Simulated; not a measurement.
`[SiH3][SiH](Cl)Br` + `N=C(F)F` → `FC(F)=N[SiH3]` + `Cl[SiH2]Br`  (cleavage of the Si–Si bond)

Computed with an electronic-structure code on PBE0-D4/def2-TZVP structures; ΔE is electronic, products minus reactants. CCSD(T)/CBS adds triple-zeta CCSD(T) − MP2 to the extrapolated MP2 energy (def2 sets, frozen cores). DFT in def2-TZVPP. B3LYP here is the variant with VWN-RPA as its local correlation; programs differ in this. For Br outer-core shells are correlated without core-valence functions, which leaves a few kJ/mol of doubt a bond. Scalar relativity is left out up to krypton. Each species was taken in one conformer, which may not be the lowest.

```csv
level,ΔE (kcal/mol)
r2SCAN-D4,-10.3
B97M-V,-9.9
B3LYP-D4,-10.9
CAM-B3LYP-D4,-12.4
B2PLYP,-12.7
PBE-QIDH,-10.9
LC-ωPBE,-10.4
CCSD/def2-SVP,-10.4
```

Question: What does CCSD(T)/CBS give? (An estimate is asked.)

Answer: The calculation gave: -11.0 kcal/mol. The listed levels differ from it by 0.7, 1.1, 0.1, -1.4, -1.7, 0.1, 0.6, 0.6 kcal/mol.

Question: What do rigid-rotor, harmonic-oscillator terms from PBE0-D4/def2-TZVP frequencies (298.15 K, 1 bar) make of the CCSD(T)/CBS value? (An estimate is asked.)

Answer: Computed: ΔZPE = -1.0 kcal/mol, ΔH = -12.2 kcal/mol, ΔS = -1 J/(mol·K), ΔG = -12.2 kcal/mol.

Largest T1 diagnostic among the species: 0.013.

The D4 term adds +1.2 kcal/mol with B3LYP and +0.7 kcal/mol with PBE0; it sums over pairs of atoms, weighted by their polarisabilities, and B3LYP, whose exchange is more repulsive, gets the larger term. From BLYP to BHLYP (50 % exact exchange), in def2-TZVPP and without D4, ΔE moves by −2.5 kcal/mol. Leaving LDA and LC-ωPBE aside and taking each functional with its dispersion term where it has one, the values, not all of them listed here, spread over 6.0 kcal/mol, from B2PLYP to PBE-D4.

CCSD(T)/CBS has its own doubt, a few kJ/mol and more with outer-core shells, so smaller differences from it don't rank the levels.

Wall times of runs on species here (5 to 8 atoms): PBE-D4/def2-TZVPP single point (4 runs), 2 to 3 s each; CCSD(T)/def2-SVP single point (4 runs), 1.1 to 4.7 s each; CAM-B3LYP-D4/def2-TZVPP single point (4 runs), 2.2 to 3.7 s each; r2SCAN-D4/def2-TZVPP single point (4 runs), 3.9 to 6 s each; PBE0-D4/def2-TZVP relaxation (4 runs), 13 to 55 s each; PBE0-D4/def2-TZVP vibrational analysis (4 runs), 38 s to 2.3 min each. They ran on 2 to 4 threads of various Arm Neoverse processors (where recorded). Some hosts were shared, and the program was a development build.
